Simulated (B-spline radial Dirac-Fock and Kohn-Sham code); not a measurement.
Pa³⁵⁺: scattering cross sections and density moments

System: protactinium as Pa³⁵⁺, configuration [Kr] 4d10 4f10.

Level of theory: relativistic Hartree-Fock (Dirac-Fock) wave functions, averaged over the configuration; a radial B-spline solver.

| Item | Value |
| --- | --- |
| Sum of ⟨r⟩ | 12.50 bohr |
| Sum of ⟨r²⟩ | 4.102 bohr² |
| Sum of ⟨1/r⟩ | 726.07 per bohr |
| Langevin diamagnetic susceptibility | -3.25 × 10⁻⁶ cm³/mol |
| Lamb shielding (α²/3)Σ⟨1/r⟩ | 12890 ppm |

Coherent scattering is the Thomson cross section weighted by f₀², without anomalous dispersion; incoherent scattering is Klein-Nishina weighted by S. The Lamb formula is the non-relativistic shielding expression. Electron correlation is left out. A dash stands where the photon energy is too low for the impulse approximation behind that column.

```csv
hν (keV),coherent (b),incoherent (b),incoherent per electron (b)
2,2057,–,–
5,1916,–,–
10,1530,–,–
20,850.8,8.741,0.156
30,523.3,12.61,0.225
50,262.7,17.21,0.307
200,26.77,19.87,0.355
500,5.016,15.47,0.276
```

Incoherent scattering overtakes coherent scattering between 200 and 500 keV.

Values without a named source are computed, but for edge energies of neutral atoms, which are taken from tables.
